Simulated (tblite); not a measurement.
C$_{3}$H$_{8}$O$_{2}$, charge -1, doublet, at the geometry of the source list (a state made from the parent by changing its charge; the spin is typed, not shown lowest); GFN1-xTB run with tblite.

Input for tblite:
```
$ tblite run mol.xyz --method gfn1 --charge -1 --spin 1 --guess eeq --json tblite.json --no-restart

# file mol.xyz
13

C      1.49740000     0.21070000     0.26420000
C      0.09340000     0.38200000    -0.30340000
O     -0.62200000     1.41610000     0.34790000
C     -0.71930000    -0.91880000    -0.22110000
O     -2.00020000    -0.74760000    -0.76880000
H      2.03680000     1.15230000     0.20750000
H      1.44840000    -0.10470000     1.30570000
H      2.04010000    -0.54110000    -0.30040000
H      0.14120000     0.70250000    -1.34960000
H     -0.59560000     1.25210000     1.29830000
H     -0.23270000    -1.71600000    -0.78560000
H     -0.79530000    -1.23070000     0.83530000
H     -2.29210000     0.14330000    -0.52990000
```

The log (banner, timings and long lists left out):

```
xTB calculator
 | screened Coulomb repulsion
 | Coulomb electrostatics
 |  * isotropic Klopman-Ohno-Mataga-Nishimoto electrostatics
 |  * onsite third-order electrostatics
 | DFT-D3(BJ) dispersion correction

halogen bonding energy    0.0000000000000E+00 Eh
repulsion energy          1.7424574918032E-01 Eh
dispersion energy        -3.7533360020014E-03 Eh
number of electrons       3.3000000000000E+01 e
integral cutoff           1.9731147476801E+01 bohr

------------------------------------------------------------
  cycle        total energy    energy error   density error
------------------------------------------------------------
      1     -19.98291523854  -2.0153408E+01   4.9565523E-01
      2     -20.04038723438  -5.7471996E-02   3.1513482E-01
      3     -20.01575966872   2.4627566E-02   1.5640424E-01
      4     -20.06491036075  -4.9150692E-02   7.8669821E-02
      5     -20.07442409432  -9.5137336E-03   5.0660356E-02
      6     -20.08204013692  -7.6160426E-03   3.2270873E-02
      7     -20.07631760994   5.7225270E-03   4.2885939E-02
      8     -20.08100574164  -4.6881317E-03   3.0959598E-02
      9     -20.08697157770  -5.9658361E-03   1.2005896E-02
     10     -20.08734017039  -3.6859269E-04   1.0222281E-02
     11     -20.08793900652  -5.9883612E-04   1.7371438E-03
     12     -20.08795085387  -1.1847351E-05   7.3723055E-04
     13     -20.08795306654  -2.2126733E-06   1.7259067E-04
     14     -20.08795309136  -2.4821933E-08   1.2124387E-04
     15     -20.08795312613  -3.4768448E-08   4.6262397E-05
     16     -20.08795313489  -8.7623278E-09   3.5517719E-05
     17     -20.08795314120  -6.3011640E-09   7.6537859E-06
------------------------------------------------------------

electronic energy        -2.0258445554374E+01 Eh
total energy             -2.0087953141196E+01 Eh

Post processing:
 | Mayer-Wiberg bond orders

[Info] JSON dump of results written to 'tblite.json'
```
